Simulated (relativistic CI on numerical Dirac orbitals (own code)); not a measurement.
# Fm⁹⁹⁺: computed level list

Calculated at this level of theory: Dirac equation for one electron, model QED (radiative potential, 1s self-energy scaled to tabulated hydrogen-like ionisation energies) (own radial code, finite nucleus).

Configurations in the expansion: 1s, 2s, 2p, 3s, 3p, 3d, 4s, 4p, 4d, 4f, 5s, 5p, 5d, 5f, 5g, 6s, 6p, 6d. Levels of other configurations are missing.

The lowest level is 1s ²S1/2, with 100 % of that term; Hund's rules for 1s give ²S with J = 1/2, in agreement.

| No. | Configuration | Term | J | E (eV) | % | Landé g | Lifetime (s) |
| --- | --- | --- | --- | --- | --- | --- | --- |
| 1 | 1s | ²S | 1/2 | 0 | 100 | 1.584 |  |
| 2 | 2p | ²P° | 1/2 | 118697 | 100 | 0.556 | 1.51e-17 |
| 3 | 2s | ²S | 1/2 | 118829 | 100 | 1.893 |  |
| 4 | 2p | ²P° | 3/2 | 125593 | 100 | 1.261 | 1.86e-17 |
| 5 | 3p | ²P° | 1/2 | 142911 | 100 | 0.619 | 5.72e-17 |
| 6 | 3s | ²S | 1/2 | 142950 | 100 | 1.956 | 5.43e-16 |
| 7 | 3d | ²D | 3/2 | 144965 | 100 | 0.766 | 1.20e-16 |
| 8 | 3p | ²P° | 3/2 | 144969 | 100 | 1.301 | 5.82e-17 |
| 9 | 3d | ²D | 5/2 | 145458 | 100 | 1.170 | 1.48e-16 |
| 10 | 4p | ²P° | 1/2 | 151069 | 100 | 0.640 | 1.41e-16 |
| 11 | 4s | ²S | 1/2 | 151084 | 100 | 1.977 | 8.78e-16 |
| 12 | 4d | ²D | 3/2 | 151921 | 100 | 0.781 | 2.70e-16 |
| 13 | 4p | ²P° | 3/2 | 151923 | 100 | 1.316 | 1.34e-16 |
| 14 | 4f | ²F° | 5/2 | 152131 | 100 | 0.839 | 6.53e-16 |
| 15 | 4d | ²D | 5/2 | 152132 | 100 | 1.183 | 3.35e-16 |
| 16 | 4f | ²F° | 7/2 | 152230 | 100 | 1.126 | 6.99e-16 |
| 17 | 5p | ²P° | 1/2 | 154716 | 100 | 0.650 | 2.81e-16 |
| 18 | 5s | ²S | 1/2 | 154724 | 100 | 1.986 | 1.47e-15 |
| 19 | 5d | ²D | 3/2 | 155145 | 100 | 0.788 | 5.11e-16 |
| 20 | 5p | ²P° | 3/2 | 155146 | 100 | 1.322 | 2.57e-16 |
| 21 | 5f | ²F° | 5/2 | 155253 | 100 | 0.846 | 1.24e-15 |
| 22 | 5d | ²D | 5/2 | 155253 | 100 | 1.189 | 6.37e-16 |
| 23 | 5g | ²G | 7/2 | 155304 | 100 | 0.878 | 2.22e-15 |
| 24 | 5f | ²F° | 7/2 | 155304 | 100 | 1.132 | 1.33e-15 |
| 25 | 5g | ²G | 9/2 | 155334 | 100 | 1.101 | 2.29e-15 |
| 26 | 6p | ²P° | 1/2 | 156646 | 100 | 0.655 | 4.94e-16 |
| 27 | 6s | ²S | 1/2 | 156651 | 100 | 1.991 | 2.35e-15 |
| 28 | 6d | ²D | 3/2 | 156891 | 100 | 0.791 | 8.69e-16 |
| 29 | 6p | ²P° | 3/2 | 156892 | 100 | 1.326 | 4.41e-16 |
| 30 | 6d | ²D | 5/2 | 156954 | 100 | 1.193 | 1.08e-15 |

Energies count from the lowest computed level; ° marks odd parity; lifetimes are radiative, by E1, M1, E2, M2 decay to levels of this space only; some are left blank where a channel outside the calculation adds to the decay or the decay crosses a small, uncertain gap.

Cost: a run of the calculation behind this needed 1.8 s on one thread (processor not recorded).
